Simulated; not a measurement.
Computed with an electronic-structure code on PBE0-D4/def2-TZVP structures; ΔE is electronic, products minus reactants. CCSD(T)/CBS adds triple-zeta CCSD(T) − MP2 to the extrapolated MP2 energy (def2 sets, frozen cores). This one scheme is used for every species. For Ti outer-core shells are correlated without core-valence functions, which leaves a few kJ/mol of doubt a bond. Scalar relativity is left out up to krypton. One conformer a species, not always the lowest.

Reaction (ligand exchange at a Ti–O bond): `C[O][Ti]1234([OH])([N](C)C)[C@H]5[C@@H]1[C@@H]2[C@@H]3[C@H]54` + `CNC` → `C[N](C)[Ti]1234([OH])([N](C)C)[C@H]5[C@@H]1[C@@H]2[C@@H]3[C@H]54` + CH₃OH

```tsv
level	ΔE (kJ/mol)
SCS-MP2/def2-TZVPP	43.7
MP2/CBS(def2)	31.2
```

(1) What does CCSD(T)/CBS give? (An estimate is asked.)

Largest T1 diagnostic among the species: 0.021, so the coupled-cluster value is less sure than usual.

Answers

(1) The calculation gave: +40.1 kJ/mol. The listed levels differ from it by 3.6, -8.9 kJ/mol.

The D4 term adds −14.3 kJ/mol with B3LYP and −8.7 kJ/mol with PBE0; it sums over pairs of atoms, weighted by their polarisabilities, and B3LYP, whose exchange is more repulsive, gets the larger term. At CCSD(T), def2-SVP lies +4.2 kJ/mol from the extrapolated value and def2-TZVPP +2.4 kJ/mol.

B3LYP here is the variant with VWN-RPA as its local correlation; programs differ in this.

CCSD(T)/CBS has its own doubt, a few kJ/mol and more with outer-core shells, so smaller differences from it don't rank the levels.

Wall times of runs on species here (6 to 31 atoms): PBE0-D4/def2-TZVPP single point (4 runs), 1.2 to 4.9 s each on 2 to 11 threads, plus one NVIDIA H100 GPU for 2 of the runs; CCSD(T)/def2-TZVPP single point (4 runs), 6.5 s to 5.6 min each on 2 to 11 threads, plus one NVIDIA H100 GPU for 2 of the runs. The processor was AMD EPYC 7R13 (where recorded). Some hosts were shared, so the times are rough. The program was a development build.
